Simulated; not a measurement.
Task: Successive ionisation energies (eV) of one element, from differences of total energies of ions in their ground configurations, starting at charge 44: 2180.6, 2258.7, 2337.7, 2417.8, 2498.9, 2581.0, 3008.3, 3085.2, 3162.6, 3240.6, 3319.1, 3398.2, 3477.8, 3558.0, 3638.7, 3719.8, 4184.3, 4265.2, 4346.2, 4427.4, 4508.6, 4590.0. All-electron calculation, scalar-relativistic Kohn-Sham, PBE, spin-unpolarised, spherical densities, point nucleus. Program: a radial shooting solver on a logarithmic mesh with Libxc functionals. Which element is it?

Result: Curium (Z = 96). The first species listed is Cm44+ in [Kr] 4d10 4f6, the last Cm65+ in [Ar] 3d10 4s2 4p1.

Timing: 23 timed runs behind this took 0.11 to 0.17 s of wall time each (median 0.14 s), on one thread (processor not recorded).
